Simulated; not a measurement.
The numbers below are computed, except where a source is named.
Lr19+, 84 electrons, occupied as [Hg] 5f4. Level of theory: scalar-relativistic Kohn-Sham, BLYP, spin-polarised, spherical densities, finite nucleus; open shells are filled with parallel spins first (spin-orbit coupling, left out, can overturn this in heavy ions); Fermi nuclear charge, rms radius 5.95 fm (estimated from 0.836 A^(1/3) + 0.57 fm) (a radial shooting solver on a logarithmic mesh with Libxc functionals).

Normalised radial functions P(r) = r R(r), r in bohr:

```
   r/bohr * 6s up (the largest magnitude, 1.28, reaches the edge; | marks zero)
0.0008561                             | *
0.0009887                             |  *
 0.001133                             |  *
 0.001308                             |  *
 0.001499                             |  *
 0.001731                             |   *
 0.001999                             |   *
  0.00229                             |   *
 0.002645                             |   *
  0.00303                             |   *
   0.0035                             |   *
 0.004009                             |   *
  0.00463                             |   *
 0.005305                             |   *
 0.006127                             |   *
 0.007075                             |  *
 0.008106                             |  *
 0.009362                             | *
  0.01073                             |*
  0.01239                             *
  0.01419                            *|
  0.01639                          *  |
  0.01878                         *   |
  0.02169                        *    |
  0.02504                       *     |
  0.02869                       *     |
  0.03314                       *     |
  0.03796                        *    |
  0.04384                          *  |
  0.05023                            *|
  0.05801                             | *
  0.06646                             |    *
  0.07676                             |       *
  0.08864                             |        *
   0.1016                             |       *
   0.1173                             |    *
   0.1344                             *
   0.1552                        *    |
   0.1778                   *         |
   0.2053                 *           |
   0.2352                   *         |
   0.2717                         *   |
   0.3138                             |   *
   0.3595                             |           *
   0.4151                             |               *
   0.4756                             |              *
   0.5493                             |       *
   0.6293                          *  |
   0.7268              *              |
   0.8327      *                      |
   0.9616  *                          |
    1.111    *                        |
    1.272          *                  |
    1.469                 *           |
    1.684                       *     |
    1.944                          *  |
    2.228                            *|
    2.572                             *
    2.947                             *
    3.404                             *
```

6s up: eigenvalue -423.39 eV, 5 radial nodes at r = 0.0123, 0.0523, 0.135, 0.293, 0.609 bohr, <r> = 0.986 bohr, 90 % of the charge inside 1.36 bohr.

Run time: the calculation behind this took 0.31 s of wall time on one thread (processor not recorded).
